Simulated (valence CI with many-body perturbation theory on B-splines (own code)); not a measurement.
## E1 transitions of Og XXXVII

Level of theory: relativistic CI+MBPT: four valence electrons over a frozen Dirac-Fock core [Xe] 4f14 5d10, a basis of 8 s, 8 p, 9 d, 9 f, 6 g, 3 h, 2 i functions for each j, with the one-electron correlation potential Σ1 (screened to all orders), the two-electron term Σ2, the three-electron term Σ3, Breit, model QED; selected single and double excitations, second order for the rest (own B-spline code, finite nucleus).

The last digits are not significant, and no measured levels were compared; by estimate large intervals hold to a few tenths of a per cent, small ones and those within an open d or f shell to about a per cent. Core correlation moves these levels by up to 15000 cm⁻¹, and in measured spectra 5 to 20 % of such shifts remained as error; rates that hang on mixing are uncertain with them. The start configuration was taken from a lighter ion of the sequence.

Lines 1 to 50 of 122 in falling wavelength, among levels below 284990 cm⁻¹, chosen from the strongest by gf and those to the six lowest levels. Wavelengths and rates use the calculated energies. Electric multipoles are in the length gauge, E1 and E2 with the static RPA response of the core. Weak lines are less certain than strong ones. Lines between different terms over intervals too small for the method are left out, as are lines whose strength nearly cancels. The highest levels of a list are the least certain.

Levels are named by their leading jj configuration (3d3/2^4 stands for four electrons in 3d with j = 3/2), which in mixed levels can hold well under half, so a name can repeat and another be missing. Letters in brackets count levels of one name in rising energy.

```tsv
λ vac (Å)	Upper	Lower	A (s⁻¹)	S (a.u.)
12690	(5f5/2^3 6s) J=2 [a]	(5f5/2^2 5f7/2^2) J=2 [a]	1.98e+00	1.00e-05
10420	(5f5/2^2 5f7/2^2) J=2 [c]	(5f5/2^3 6s) J=2 [a]	1.19e+01	3.33e-05
8305	(5f5/2^3 6s) J=5	(5f5/2^3 5f7/2) J=5 [c]	4.19e+00	1.30e-05
7928	(5f5/2^3 6s) J=3	(5f5/2^2 5f7/2^2) J=2 [c]	2.33e+01	4.01e-05
7421	(5f5/2^3 6s) J=2 [b]	(5f5/2^2 5f7/2^2) J=2 [b]	7.53e+00	7.59e-06
6491	(5f5/2^2 5f7/2^2) J=2 [c]	(5f5/2^3 6s) J=1	8.51e+01	5.74e-05
6268	(5f5/2^2 5f7/2^2) J=3 [c]	(5f5/2^3 6s) J=3	6.38e+00	5.43e-06
6250	(5f5/2^2 5f7/2^2) J=5 [a]	(5f5/2^3 6s) J=5	4.99e+00	6.61e-06
6051	(5f5/2^2 5f7/2^2) J=4 [e]	(5f5/2^3 6s) J=3	5.40e+00	5.32e-06
5828	(5f5/2^2 5f7/2^2) J=3 [d]	(5f5/2^3 6s) J=3	1.15e+02	7.85e-05
5152	(5f5/2^3 6s) J=2 [b]	(5f5/2^2 5f7/2^2) J=3 [a]	4.53e+01	1.53e-05
4606	(5f5/2^3 6s) J=5	(5f5/2^3 5f7/2) J=6 [b]	4.40e+01	2.34e-05
4514	(5f5/2^3 6s) J=3	(5f5/2^2 5f7/2^2) J=2 [b]	6.44e+01	2.05e-05
4091	(5f5/2^2 5f7/2 6s) J=6	(5f5/2^2 5f7/2^2) J=5 [d]	3.46e+01	1.52e-05
4060	(5f5/2^2 5f7/2^2) J=3 [c]	(5f5/2^3 6s) J=2 [b]	4.32e+01	1.00e-05
4018	(5f5/2^3 6s) J=5	(5f5/2^3 5f7/2) J=4 [c]	6.82e+00	2.40e-06
3929	(5f5/2^2 5f7/2 6s) J=5	(5f5/2^2 5f7/2^2) J=5 [d]	2.05e+01	6.74e-06
3871	(5f5/2^2 5f7/2^2) J=3 [d]	(5f5/2^3 6s) J=2 [b]	3.91e+02	7.82e-05
3560	(5f5/2^3 6s) J=3	(5f5/2^2 5f7/2^2) J=3 [a]	4.32e+02	6.74e-05
3509	(5f5/2^2 5f7/2^2) J=4 [a]	(5f5/2^3 6s) J=4	1.02e+02	1.96e-05
3375	(5f5/2^2 5f7/2 6s) J=6	(5f5/2^2 5f7/2^2) J=6 [d]	1.01e+02	2.50e-05
3323	(5f5/2^3 6s) J=3	(5f5/2^2 5f7/2^2) J=2 [a]	2.46e+01	3.13e-06
3315	(5f5/2^2 5f7/2^2) J=5 [a]	(5f5/2^3 6s) J=4	2.10e+01	4.15e-06
3288	(5f5/2^2 5f7/2^2) J=4 [b]	(5f5/2^3 6s) J=5	5.75e+01	9.08e-06
3264	(5f5/2^2 5f7/2 6s) J=5	(5f5/2^2 5f7/2^2) J=6 [d]	6.42e+02	1.21e-04
3156	(5f5/2^2 5f7/2 6s) J=5	(5f5/2^2 5f7/2^2) J=5 [c]	2.19e+01	3.73e-06
2877	(5f5/2^2 5f7/2^2) J=2 [d]	(5f5/2^3 6s) J=2 [a]	3.86e+02	2.27e-05
2866	(5f5/2^2 5f7/2 6s) J=5	(5f5/2^2 5f7/2^2) J=4 [d]	1.02e+02	1.30e-05
2831	(5f5/2^2 5f7/2^2) J=5 [b]	(5f5/2^3 6s) J=5	3.64e+02	4.48e-05
2742	(5f5/2^2 5f7/2^2) J=6 [b]	(5f5/2^3 6s) J=5	3.71e+01	4.91e-06
2678	(5f5/2^3 6s) J=2 [a]	(5f5/2^3 5f7/2) J=2 [c]	6.75e+02	3.20e-05
2657	(5f5/2^3 6s) J=2 [a]	(5f5/2^3 5f7/2) J=3 [c]	2.73e+02	1.26e-05
2649	(5f5/2^2 5f7/2^2) J=4 [c]	(5f5/2^3 6s) J=5	6.15e+01	5.08e-06
2620	(5f5/2^2 5f7/2^2) J=3 [c]	(5f5/2^3 6s) J=2 [a]	4.66e+01	2.90e-06
2540	(5f5/2^2 5f7/2^2) J=3 [d]	(5f5/2^3 6s) J=2 [a]	1.41e+02	7.99e-06
2465	(5f5/2^2 5f7/2^2) J=2 [d]	(5f5/2^3 6s) J=1	7.09e+01	2.62e-06
2409	(5f5/2^2 5f7/2 6s) J=6	(5f5/2^2 5f7/2^2) J=6 [c]	1.19e+02	1.07e-05
2353	(5f5/2^2 5f7/2 6s) J=5	(5f5/2^2 5f7/2^2) J=6 [c]	3.80e+02	2.68e-05
2349	(5f5/2^2 5f7/2^2) J=2 [e]	(5f5/2^3 6s) J=3	2.79e+03	8.94e-05
2273	(5f5/2^2 5f7/2 6s) J=6	(5f5/2^2 5f7/2^2) J=7 [b]	2.48e+01	1.87e-06
2254	(5f5/2^3 6s) J=4	(5f5/2^3 5f7/2) J=5 [b]	4.82e+02	2.45e-05
2243	(5f5/2^2 5f7/2^2) J=4 [b]	(5f5/2^3 6s) J=4	1.16e+02	5.81e-06
2223	(5f5/2^2 5f7/2^2) J=6 [c]	(5f5/2^3 6s) J=5	1.71e+02	1.21e-05
2011	(5f5/2^2 5f7/2 6s) J=5	(5f5/2^2 5f7/2^2) J=4 [c]	5.31e+01	2.34e-06
1999	(5f5/2^2 5f7/2 6s) J=6	(5f5/2^2 5f7/2^2) J=6 [b]	2.45e+02	1.25e-05
1993	(5f5/2^2 5f7/2^2) J=0 [b]	(5f5/2^3 6s) J=1	6.92e+02	2.70e-06
1960	(5f5/2^2 5f7/2 6s) J=5	(5f5/2^2 5f7/2^2) J=6 [b]	2.11e+02	8.61e-06
1955	(5f5/2^2 5f7/2 6s) J=6	(5f5/2^2 5f7/2^2) J=5 [b]	1.20e+02	5.77e-06
1954	(5f5/2^3 6s) J=2 [b]	(5f5/2^3 5f7/2) J=3 [c]	5.42e+02	9.99e-06
1951	(5f5/2^2 5f7/2^2) J=2 [e]	(5f5/2^3 6s) J=2 [b]	3.23e+02	5.92e-06
```

Timing: the run behind this needed 7 min of wall time on one thread of Arm Neoverse V1. The host was shared, so the time is rough.
